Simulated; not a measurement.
Reaction (ligand exchange at the Al–N bond): `[NH2][AlH][Cl]` + CH₃NH₂ → `C[NH][AlH][Cl]` + NH₃

Calculated with an electronic-structure code (gas phase, PBE0-D4/def2-TZVP geometries, no zero-point term in ΔE). CCSD(T)/CBS adds triple-zeta CCSD(T) − MP2 to the extrapolated MP2 energy (def2 sets, frozen cores). This one scheme is used for every species. DFT in def2-TZVPP. B3LYP here is the variant with VWN-RPA as its local correlation; programs differ in this. Each species was taken in one conformer, which may not be the lowest.

`[NH2][AlH][Cl]`:

Z-matrix (Å, degrees):
```
N
Al 1 1.756
H 1 1.007 2 125.0
H 1 1.007 2 124.3 3 180.0
Cl 2 2.098 1 117.5 3 0.0
H 2 1.570 1 121.9 3 -180.0
```

CH₃NH₂:

Z-matrix (Å, degrees):
```
C
N 1 1.453
H 1 1.092 2 109.4
H 1 1.100 2 115.4 3 -121.6
H 1 1.092 2 109.4 3 116.8
H 2 1.012 1 110.6 3 62.6
H 2 1.012 1 110.6 3 -179.3
```

`C[NH][AlH][Cl]`:

Cartesian coordinates in Å:
```
C 0.604 0.048 -1.137
N -0.535 0.152 -0.249
Al -0.626 -0.098 1.488
Cl 1.142 -0.630 2.489
H 0.457 -0.716 -1.909
H 0.822 0.997 -1.641
H 1.493 -0.230 -0.568
H -1.379 0.409 -0.741
H -1.980 0.068 2.269
```

NH₃:

Cartesian coordinates in Å:
```
N -0.001 -0.004 -0.282
H -0.697 0.632 0.087
H -0.197 -0.918 0.108
H 0.895 0.290 0.087
```

```
   level  ΔE (kJ/mol)
B3LYP-D4         -1.6
BHLYP-D4         -0.1
 ωB97M-V          0.0
 LC-ωPBE          2.7
```

Task: What does CCSD(T)/CBS give? (Estimate.)

Result: Computed: -1.2 kJ/mol. The listed levels differ from it by -0.4, 1.1, 1.2, 3.9 kJ/mol.

Largest T1 diagnostic among the species: 0.010.

The D4 term adds −4.3 kJ/mol with B3LYP and −2.5 kJ/mol with PBE0; it sums over pairs of atoms, weighted by their polarisabilities, and B3LYP, whose exchange is more repulsive, gets the larger term. Leaving LDA and LC-ωPBE aside and taking each functional with its dispersion term where it has one, the values, not all of them listed here, spread over 3.9 kJ/mol, from revPBE-D4 to B2PLYP. In def2-TZVPP, CCSD(T) changes the Hartree–Fock value by −8.3 kJ/mol (the triples alone add −1.5 kJ/mol) and MP2 changes it by −9.1 kJ/mol.

CCSD(T)/CBS has its own doubt, a few kJ/mol and more with outer-core shells, so smaller differences from it don't rank the levels.

Wall times of runs on species here (4 to 9 atoms): LC-wPBE/def2-TZVPP single point, 0.75 s; PBE-D4/def2-TZVPP single point (4 runs), 0.9 to 5.5 s each; B3LYP-D4/def2-TZVPP single point (4 runs), 0.83 to 9.5 s each; wB97M-V/def2-TZVPP single point (4 runs), 1.9 to 25 s each; CCSD(T)/def2-TZVPP single point (4 runs), 1.6 s to 2.3 min each; PBE0-D4/def2-TZVP relaxation (4 runs), 2.4 to 74 s each. They ran on 2 threads of AMD EPYC 7R13 (where recorded). Some hosts were shared with other jobs. The program was a development build.
